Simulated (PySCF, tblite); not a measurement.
Isomers of C8H15P, one GFN2-xTB conformer each. Single-point energies are computed at PBE0/pcSseg-1 (PySCF, gas phase, no added dispersion term), electronic only.

Task: Rank them by PBE0/pcSseg-1 energy, lowest first (kJ/mol).
A. `[CH3:1][CH2:2][C:3]1=[C:4]([CH3:5])[CH2:6][P:7]([CH3:8])[CH2:9]1` with C1–C2–C3–C4 -89°, C3–C4–C6–P7 -17°, C4–C6–P7–C8 -76°, C6–P7–C9–C3 -20°, C2–C3–C9–P7 -164°
B. `[CH3:1][CH2:2][P:3]1[CH2:4][C:5]([CH3:6])=[C:7]([CH3:8])[CH2:9]1` with C1–C2–P3–C4 -83°, C2–P3–C4–C5 -78°, P3–C4–C5–C6 167°, C5–C7–C9–P3 15°, C2–P3–C9–C7 79°
C. `[CH2:1]=[CH:2][P:3]([CH:4]([CH3:5])[CH3:6])[CH:7]1[CH2:8][CH2:9]1` with C1–C2–P3–C4 127°, C2–P3–C4–C5 166°, C2–P3–C7–C8 87°
D. `C1C[C@H]2CCC[C@@H](C1)P2`
E. `[CH3:1][CH2:2][CH2:3][PH:4][C:5]1=[CH:6][CH2:7][CH2:8][CH2:9]1` with C1–C2–C3–P4 -178°, C2–C3–P4–C5 -167°, C3–P4–C5–C6 115°, C5–C6–C7–C8 13°, C6–C7–C8–C9 -21°, C7–C8–C9–C5 21°, P4–C5–C9–C8 172°

Result: D (0.0), B (9.5), A (9.5), E (56.8), C (152.0).

As drawn, the highest has a three-membered ring and a C=C bond outside aromatic rings, which the lowest lacks. Neighbours about 10 kJ/mol apart or less (C1C[C@H]2CCC[C@@H](C1)P2 and CCP1CC(C)=C(C)C1; CCP1CC(C)=C(C)C1 and CCC1=C(C)CP(C)C1) can change places with a better method, another conformer or zero-point energy. GFN2-xTB itself gives, in the same order: 0.0, 61.6, 55.4, 94.1, 213.9. Both levels put the same isomer lowest; measured from each level's own lowest isomer, the values differ by up to 61.9 kJ/mol (C=CP(C(C)C)C1CC1: 213.9 against 152.0).

Task: Which frontier levels, dipoles and rotational constants go with these structures?

Result: 
```
                  SMILES  HOMO (eV, PBE0/pcSseg-1)  LUMO (eV)  dipole (D)       A, B, C (MHz)
C1C[C@H]2CCC[C@@H](C1)P2                     -6.42       1.03        1.43    1708, 1486, 1398
        CCP1CC(C)=C(C)C1                     -6.45       0.68        1.61  2033, 968.1, 836.3
        CCC1=C(C)CP(C)C1                     -6.44       0.59        1.66   1866, 1080, 873.6
            CCCPC1=CCCC1                     -6.30       0.30        1.28  3098, 590.5, 554.8
        C=CP(C(C)C)C1CC1                     -6.74      -0.09        1.18   1570, 1209, 742.3
```

Task: What happens when harmonic zero-point energies from GFN2-xTB frequencies are added?

Result: 
| SMILES | ZPE (kJ/mol) | electronic (kJ/mol) | with ZPE (kJ/mol) |
| --- | --- | --- | --- |
| C1C[C@H]2CCC[C@@H](C1)P2 | 560.6 | 0.0 | 7.9 |
| CCP1CC(C)=C(C)C1 | 543.2 | 9.5 | 0.0 |
| CCC1=C(C)CP(C)C1 | 544.0 | 9.5 | 0.8 |
| CCCPC1=CCCC1 | 545.1 | 56.8 | 49.3 |
| C=CP(C(C)C)C1CC1 | 539.5 | 152.0 | 138.9 |

The zero-point energies span 21.1 kJ/mol. CCP1CC(C)=C(C)C1 becomes the lowest.

Task: As an exercise, what shares would exp(−E/RT) give at 298.15 K from these electronic energies alone (no entropy, no degeneracies)?

Result: RT = 2.479 kJ/mol: C1C[C@H]2CCC[C@@H](C1)P2 95.8 %, CCP1CC(C)=C(C)C1 2.1 %, CCC1=C(C)CP(C)C1 2.1 %, CCCPC1=CCCC1 under 0.1 %, C=CP(C(C)C)C1CC1 under 0.1 %.

Wall time of the runs with 24 atoms in the input, where recorded: PBE0/pcSseg-1 NMR shielding in PySCF (5 runs), 51 s to 2.1 min each. They ran on one thread of Arm Neoverse V1 (where recorded). Each time covers all that its run computed. Some hosts were shared with other jobs, which can slow a run.
